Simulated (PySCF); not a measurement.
Al(H)3(OMe2) (C2H9AlO), SMILES COC.[AlH3] (of its parts, which are bonded in the computed structure), neutral, multiplicity 1.

Geometry: PBE0-D3(BJ)/def2-SVP.

Two levels are set side by side: PBE/def2-TZVP (PySCF) and B3LYP/def2-TZVP (PySCF). Same geometry, gas phase. Differences are taken from unrounded values.

| quantity | B3LYP |
|---|---|
| orbital gap (eV) | 7.12 |
| highest occupied level (eV) | -7.19 |
| lowest empty level (eV) | -0.07 |
| dipole moment (D) | 5.07 |
| mean polarisability (bohr³) | 60.9 |

Question: What does PBE give, and how far is it from B3LYP? (The exact figures need the calculation; the answer reports its results.)

Answer: 
```csv
quantity,PBE,PBE minus B3LYP
orbital gap (eV),5.42,-1.70
highest occupied level (eV),-6.12,1.07
lowest empty level (eV),-0.70,-0.63
dipole moment (D),4.95,-0.12
mean polarisability (bohr³),63.4,2.5
```

Without exact exchange PBE keeps part of each electron's self-repulsion, which lifts occupied levels and narrows the gap. Loosely held outer electrons make PBE densities more polarisable. Differences between two approximate levels are no errors against the true value.

Rough cost on one machine, each run with all the roots and properties that it gave: B3LYP against PBE within a factor of 2.
